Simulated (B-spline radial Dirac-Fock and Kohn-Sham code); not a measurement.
**What relativity does to the binding energies of No⁷³⁺**

System: No⁷³⁺, [Ar] 3d10 4s1.

Both columns are ΔSCF binding energies of the configuration average from a radial atomic solver: non-relativistic Hartree-Fock with a point nucleus, and Dirac-Fock with a finite nucleus and the Coulomb interaction alone, averaged over the two j levels with weights 2j+1.

```
shell  Hartree-Fock (eV)  Dirac-Fock (eV)  shift (eV)  shift (%)
   1s           130171.2         155508.8   +25337.61     +19.46
   2s            27227.1          34499.0    +7271.89     +26.71
   2p            26575.9          29209.8    +2633.90      +9.91
   3p            10151.2          11027.2     +876.03      +8.63
   3d             9602.5           9690.7      +88.11      +0.92
   4s             5431.7           6222.0     +790.27     +14.55
```

Relativity binds 1s, 2s, 2p, 3p, 3d, 4s more strongly, among those listed most of all 2s in relative terms.

Values without a named source are computed, but for edge energies of neutral atoms, which are taken from tables.
